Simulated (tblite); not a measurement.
Compound: C2H7FN2Si2.
Numbering: `[N:1]#[C:2][CH2:3][Si@H:4]([F:5])[SiH2:6][NH2:7]` (hydrogens: H8, H9 on C3; H10 on Si4; H11, H12 on Si6; H13, H14 on N7)

Computed geometry: GFN2-xTB, gas phase.

**Question.** What internal coordinates does the optimisation give?

**Answer.** 
```
          bond  length (bohr)   order
         N1≡C2          2.164  triple
         C2–C3          2.692  single
        C3–Si4          3.636  single
        Si4–F5          3.081  single
       Si4–Si6          4.353  single
        Si6–N7          3.253  single
         C3–H8          2.063  single
         C3–H9          2.064  single
       Si4–H10          2.762  single
       Si6–H11          2.764  single
       Si6–H12          2.797  single
N7–H13, N7–H14          1.903  single
```

Bonds in one row agree within 0.02 bohr and their mean is given. Orders are formal, as drawn. A selection of angles:
```
      angle  degrees
   N1–C2–C3    178.1
  C2–C3–Si4    111.2
   C2–C3–H8    108.8
   C2–C3–H9    108.7
  Si4–C3–H8    110.1
  Si4–C3–H9    110.0
   H8–C3–H9    107.8
  C3–Si4–F5    101.1
 C3–Si4–Si6    112.2
 C3–Si4–H10    107.1
 F5–Si4–Si6    110.1
 F5–Si4–H10    100.8
Si6–Si4–H10    122.9
 Si4–Si6–N7    104.9
Si4–Si6–H11    113.5
Si4–Si6–H12    111.7
 N7–Si6–H11    104.7
 N7–Si6–H12    114.7
H11–Si6–H12    107.3
 Si6–N7–H13    119.4
 H13–N7–H14    109.6
```

Torsions: C2–C3–Si4–F5 -178° (antiperiplanar); C3–Si4–Si6–N7 178° (antiperiplanar).

Si4 (fluorine-bound silicon) is distorted tetrahedral (angles from 100.8° to 122.9°). Si6 (SiH2 silicon) is distorted tetrahedral (angles from 104.7° to 114.7°). N7 (silicon-bound nitrogen) has angles 120.0°, 119.4° and 109.6°, sum 349.0°, 0.23 Å off the plane of its three neighbours.

Point group: C1 (no symmetry element, even within 0.4 Å). Its GFN2-xTB frequencies are all real (lowest 17 cm⁻¹). The numbers are those of one conformer (C2–C3–Si4–F5 -178°, C3–Si4–Si6–N7 178°, Si4–Si6–N7–H 170° and -50°). 3 starts were optimised and ended at 0.00, 0.02 and 0.63 kcal/mol (GFN2-xTB); the lowest of these is shown.

The run took 0.89 s on an Arm Neoverse N1 with one thread, on a shared host. These figures are those of the optimisation.
